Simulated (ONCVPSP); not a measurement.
## Building the ONCV potential for O (PBEsol, non-relativistic).

```
Element                 : O
Generator               : ONCVPSP 4.0.1
Type                    : optimised norm-conserving Vanderbilt (ONCV)
Functional              : PBEsol
Relativity              : non-relativistic
Frozen core             : [He]
Valence charge          : 6
Reference configuration : 2s2 2p4
Partial waves           : 2s: rc 0.65 bohr, ncon 4, nbas 7, qcut 11.3 1/bohr, local; 2p: rc 2.05 bohr, ncon 3, nbas 8, qcut 7.5 1/bohr, 2 projectors, debl 3.6 Ha
Local potential         : the s channel
Core correction         : none
```

All-electron outer shells of the reference configuration (PBEsol, non-relativistic, ld1.x):

```csv
shell,level (eV),outermost node (bohr),outermost maximum (bohr)
1s,-512.34,–,0.13
2s,-23.76,0.28,0.88
2p,-8.98,–,0.82
```

Results:

* Cutoffs needed: 42 Ha and 257 Ha (the cutoffs (Ha) at which the residual kinetic energy of the hardest occupied pseudo-wave falls to 1 and 0.1 mHa per electron)
* Ghost test: no bound ghost flagged; no localised positive-energy state flagged
* Largest excitation error: +2713 meV (all-electron minus pseudo) for 2s2 2p1, out of 4 test configurations

Generation and tests took about 2 s on one core of a shared server CPU.
